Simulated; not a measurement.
Species: neutral bohrium. Configuration: [Rn] 5f14 6d5 7s2 (the NIST ground configuration).

Calculated with a radial shooting solver on a logarithmic mesh with Libxc functionals: scalar-relativistic Kohn-Sham, r2SCAN, spin-polarised, spherical densities, finite nucleus; open shells are filled with parallel spins first (spin-orbit coupling, left out, can overturn this in heavy ions); meta-GGA in the generalised Kohn-Sham scheme; Fermi nuclear charge, rms radius 5.97 fm (estimated from 0.836 A^(1/3) + 0.57 fm).

Energy parts (hartree):
part                        energy
total                  -41485.1709
kinetic                 52915.6115
electron-nucleus      -108782.4717
Hartree                 15006.8472
exchange-correlation     -625.1578

Orbitals (lengths in bohr, moments of r in powers of bohr; <r^-3> diverges for s and p1/2; r(max) is where P^2 peaks):
orbital	occ.	eigenvalue (hartree)	<r^-3>	r(max)
1s up	1	-6248.726	-	0.005937
1s down	1	-6248.727	-	0.005937
2s up	1	-1245.568	-	0.03746
2s down	1	-1245.561	-	0.03746
2p up	3	-965.2098	93310	0.03389
2p down	3	-965.2043	93310	0.03389
3s up	1	-329.9577	-	0.1076
3s down	1	-329.9573	-	0.1076
3p up	3	-254.4178	24110	0.1146
3p down	3	-254.4172	24110	0.1146
3d up	5	-203.8249	2256	0.09472
3d down	5	-203.8217	2256	0.09472
4s up	1	-91.89455	-	0.2385
4s down	1	-91.89093	-	0.2385
4p up	3	-67.34623	6860	0.2629
4p down	3	-67.34380	6859	0.2629
4d up	5	-47.97986	601.7	0.2655
4d down	5	-47.97630	601.7	0.2655
4f up	7	-29.33994	140.3	0.2254
4f down	7	-29.33622	140.3	0.2254
5s up	1	-22.55789	-	0.4802
5s down	1	-22.54596	-	0.4802
5p up	3	-14.57161	1854	0.5435
5p down	3	-14.56233	1852	0.5436
5d up	5	-7.68102	141.4	0.6001
5d down	5	-7.67384	141.2	0.6003
5f up	7	-1.34599	21.45	0.6849
5f down	7	-1.32612	21.71	0.6845
6s up	1	-3.64475	-	0.9794
6s down	1	-3.60440	-	0.9761
6p up	3	-1.67761	311.5	1.195
6p down	3	-1.57868	330.0	1.182
6d up	5	-0.20963	10.77	1.663
6d down	0	-0.07736	9.955	1.646
7s up	1	-0.31166	-	2.403
7s down	1	-0.21371	-	2.571
7p up	0	-0.03981	20.67	3.586

The highest occupied level is 6d up at -5.704 eV. Summed over all electrons, <r^2> = 83.52 bohr^2, which gives a Langevin (diamagnetic) susceptibility term of -66.1 x 10^-6 cm^3/mol. For comparison, the ionisation energy in NIST's Atomic Spectra Database is 7.7 eV (semi-empirical). In exact Kohn-Sham theory the highest level is minus the ionisation energy, but local and semilocal functionals leave it too shallow, through self-interaction and a potential that decays too fast; potentials with the right tail come closer. Spin moment in Bohr magnetons: 5.

The run behind this took 0.48 s of wall time on one thread (processor not recorded).
